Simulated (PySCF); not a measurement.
trisilane (H$_{8}$Si$_{3}$), singlet, at a GFN2-xTB geometry; MP2/STO-3G (PySCF).

Starting point, a job that works:

PySCF was given this input:
```python
from pyscf import gto, scf, mp

mol = gto.Mole()
mol.atom = '''
    Si    1.844347    0.778114   -0.032315
    Si    0.164165   -0.812706   -0.092287
    Si   -1.998435   -0.015297    0.118937
    H     3.199017    0.233124   -0.147584
    H     1.701845    1.753556   -1.117068
    H     1.816064    1.543718    1.217351
    H     0.413797   -1.824509    0.949779
    H     0.276432   -1.592490   -1.337797
    H    -2.320290    0.952466   -0.933897
    H    -2.193734    0.681556    1.393588
    H    -3.034216   -1.048978    0.054940
'''
mol.basis = 'sto-3g'
mol.charge = 0
mol.spin = 0
mol.verbose = 4
mol.build()

mf = scf.RHF(mol)
mf.kernel()

pt = mp.MP2(mf)
pt.kernel()
print('E(MP2) = %.10f' % pt.e_tot)
```

It converges to -861.61710 Eh.

Edit:
```diff
 mol.basis = 'sto-3g'
-mol.charge = 0
+mol.charge = 1
 mol.spin = 0
```

Q: What happens when this is run?

A: The charge was typed as 1. The program stops before any SCF cycle: `RuntimeError: Electron number 49 and spin 0 are not consistent`.

Edit:
```diff
 mol.spin = 0
+mol.unit = 'Bohr'
 mol.build()
```

Q: Predict the outcome of the edited job.

A: unit='Bohr' was typed over coordinates in ångström. The run ends without an error, but with the wrong result: -853.78769 Eh against -861.61710 Eh for the correct input (7.83 Eh). Signs: nuclear repulsion 366.30 Eh in place of 193.84 Eh; MP2 correlation energy -0.1094 Eh in place of -0.1287 Eh.

Edit:
```diff
 mf = scf.RHF(mol)
+mf.max_cycle = 2
 mf.kernel()
```

Q: What happens when this is run?

A: The correlated step ran on an unconverged SCF. The run doesn't converge: `SCF not converged.`.

Edit:
```diff
 mol.atom = '''
-    Si    1.844347    0.778114   -0.032315
-    Si    0.164165   -0.812706   -0.092287
-    Si   -1.998435   -0.015297    0.118937
-    H     3.199017    0.233124   -0.147584
-    H     1.701845    1.753556   -1.117068
-    H     1.816064    1.543718    1.217351
-    H     0.413797   -1.824509    0.949779
-    H     0.276432   -1.592490   -1.337797
-    H    -2.320290    0.952466   -0.933897
-    H    -2.193734    0.681556    1.393588
-    H    -3.034216   -1.048978    0.054940
+Si    3.48531162    1.47042319   -0.06106650
+Si    0.31022759   -1.53579150   -0.17439732
+Si   -3.77649555   -0.02890799    0.22475826
+H     6.04526605    0.44054032   -0.27889387
+H     3.21602152    3.31374062   -2.11095232
+H     3.43186423    2.91720382    2.30046093
+H     0.78196221   -3.44782194    1.79482151
+H     0.52238089   -3.00936958   -2.52807005
+H    -4.38471220    1.79990005   -1.76480861
+H    -4.14555717    1.28795486    2.63349940
+H    -5.73383688   -1.98228028    0.10382106
 '''
```

Q: What does the program do after this edit?

A: Coordinates in bohr were typed where the program reads ångström. The run ends without an error, but with the wrong result: -859.93721 Eh against -861.61710 Eh for the correct input (1054.1 kcal/mol). Signs: nuclear repulsion 102.57 Eh in place of 193.84 Eh; MP2 correlation energy -0.6949 Eh in place of -0.1287 Eh.
